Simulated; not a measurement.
Correlation energies of C₆H₁₀Cl₂Ge (`C=C[CH2][Ge]([Cl])([Cl])[CH2]C=C`) by basis set

Cartesian coordinates in Å:
```
C 0.0525 -1.4630 -2.8232
C 0.6171 -0.9656 -1.7299
C 0.5219 -1.5658 -0.3730
Ge -0.8937 -0.6980 0.6630
Cl -2.7915 -1.3962 -0.0873
Cl -0.7434 -1.3653 2.7086
C -0.9155 1.2590 0.6656
C 0.4437 1.7943 0.9423
C 0.8782 2.1891 2.1327
H 0.1414 -0.9623 -3.7795
H -0.5174 -2.3863 -2.7982
H 1.1731 -0.0332 -1.8050
H 1.4438 -1.4462 0.2009
H 0.2678 -2.6268 -0.4067
H -1.2930 1.5665 -0.3124
H -1.6395 1.5545 1.4271
H 1.1272 1.8308 0.0964
H 1.8906 2.5485 2.2707
H 0.2367 2.1659 3.0077
```

Total charge 0; spin multiplicity 1. Correlated methods include outer-core shells of Ge, which these sets cover unevenly. Scalar relativity is left out up to krypton. The structure was optimised at the PBE0-D4/def2-TZVP level. It is one conformer, not always the lowest. Frozen core, restricted reference, the Gaussian-basis code of the program.

```tsv
basis	HF (Eh)	MP2 corr.	CCSD corr.	(T)	CCSD(T) total
def2-SVP	-3226.74162	-1.30271	-1.38553	-0.04563	-3228.17278
def2-TZVPP	-3227.58087	-1.62041	-1.69701	-0.07674	-3229.35462
def2-QZVPP	-3227.65756	-1.98545	–	–	–
```

Wall times of runs on this molecule (19 atoms): PBE0-D4/def2-TZVPP single point, 2.7 s; PBE0-D4/def2-QZVPP single point, 4.3 s; MP2/def2-QZVPP single point, 8 s; CCSD(T)/def2-TZVPP single point, 41 s. They ran on one NVIDIA H100 GPU, with 4 threads of AMD EPYC 7R13. The hosts and some GPUs were shared, so the times are rough. The program was a development build.
